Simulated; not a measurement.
Bh6+, 101 electrons, occupied as [Rn] 5f14 6d1.

Method: scalar-relativistic Kohn-Sham, SOGGA, spin-polarised, spherical densities, finite nucleus; open shells are filled with parallel spins first (spin-orbit coupling, left out, can overturn this in heavy ions); Fermi nuclear charge, rms radius 5.97 fm (estimated from 0.836 A^(1/3) + 0.57 fm); computed with a radial shooting solver on a logarithmic mesh with Libxc functionals.

Energy parts (eV):
part                       energy
total                 -1128247.49
kinetic                1438794.41
electron-nucleus      -2951209.62
Hartree                 400844.50
exchange-correlation    -16676.79

Orbitals (lengths in bohr, moments of r in powers of bohr; r(90%) holds 90 % of the orbital's charge):
| orbital | occ. | eigenvalue (eV) | <1/r> | r(90%) | <r> |
|---|---|---|---|---|---|
| 1s down | 1 | -169883.1 | 166.8 | 0.0202 | 0.01069 |
| 1s up | 1 | -169883.1 | 166.8 | 0.0202 | 0.01069 |
| 2s up | 1 | -33878.23 | 39.40 | 0.0707 | 0.04484 |
| 2s down | 1 | -33878.19 | 39.40 | 0.0707 | 0.04484 |
| 2p up | 3 | -26279.34 | 29.46 | 0.0725 | 0.04412 |
| 2p down | 3 | -26279.31 | 29.46 | 0.0725 | 0.04412 |
| 3s up | 1 | -9008.510 | 14.21 | 0.172 | 0.1165 |
| 3s down | 1 | -9008.498 | 14.21 | 0.172 | 0.1165 |
| 3p up | 3 | -6965.769 | 11.50 | 0.187 | 0.1247 |
| 3p down | 3 | -6965.755 | 11.50 | 0.187 | 0.1247 |
| 3d up | 5 | -5599.642 | 10.43 | 0.177 | 0.1146 |
| 3d down | 5 | -5599.617 | 10.43 | 0.177 | 0.1146 |
| 4s up | 1 | -2550.714 | 6.228 | 0.356 | 0.2490 |
| 4s down | 1 | -2550.685 | 6.228 | 0.356 | 0.2490 |
| 4p up | 3 | -1888.165 | 5.190 | 0.397 | 0.2758 |
| 4p down | 3 | -1888.138 | 5.190 | 0.397 | 0.2758 |
| 4d up | 5 | -1367.738 | 4.661 | 0.419 | 0.2847 |
| 4d down | 5 | -1367.705 | 4.661 | 0.419 | 0.2847 |
| 4f up | 7 | -865.8969 | 4.313 | 0.415 | 0.2720 |
| 4f down | 7 | -865.8668 | 4.313 | 0.415 | 0.2720 |
| 5s up | 1 | -679.0608 | 2.928 | 0.698 | 0.4965 |
| 5s down | 1 | -678.9918 | 2.928 | 0.698 | 0.4965 |
| 5p up | 3 | -461.6080 | 2.434 | 0.807 | 0.5695 |
| 5p down | 3 | -461.5480 | 2.434 | 0.807 | 0.5695 |
| 5d up | 5 | -276.7195 | 2.064 | 0.938 | 0.6488 |
| 5d down | 5 | -276.6562 | 2.065 | 0.937 | 0.6487 |
| 6s up | 1 | -168.2106 | 1.291 | 1.47 | 1.044 |
| 6s down | 1 | -167.8278 | 1.294 | 1.47 | 1.042 |
| 6p up | 3 | -112.8921 | 1.013 | 1.82 | 1.284 |
| 6p down | 3 | -112.1636 | 1.017 | 1.82 | 1.280 |
| 5f up | 7 | -107.1289 | 1.586 | 1.26 | 0.8214 |
| 5f down | 7 | -106.9483 | 1.589 | 1.25 | 0.8193 |
| 6d up | 1 | -67.5187 | 0.7506 | 2.43 | 1.688 |
| 6d down | 0 | -66.4937 | 0.7526 | 2.43 | 1.685 |
| 7s up | 0 | -62.6587 | 0.5909 | 3.05 | 2.187 |
| 7s down | 0 | -61.6633 | 0.5896 | 3.04 | 2.188 |
| 7p up | 0 | -47.6759 | 0.4818 | 3.70 | 2.663 |
| 7p down | 0 | -46.7388 | 0.4823 | 3.70 | 2.659 |

The highest occupied level is 6d up at -67.519 eV. Summed over all electrons, <r^2> = 38.25 bohr^2, which gives a Langevin (diamagnetic) susceptibility term of -30.3 x 10^-6 cm^3/mol.

Time and hardware: the calculation behind this took 0.52 s of wall time on one thread (processor not recorded).
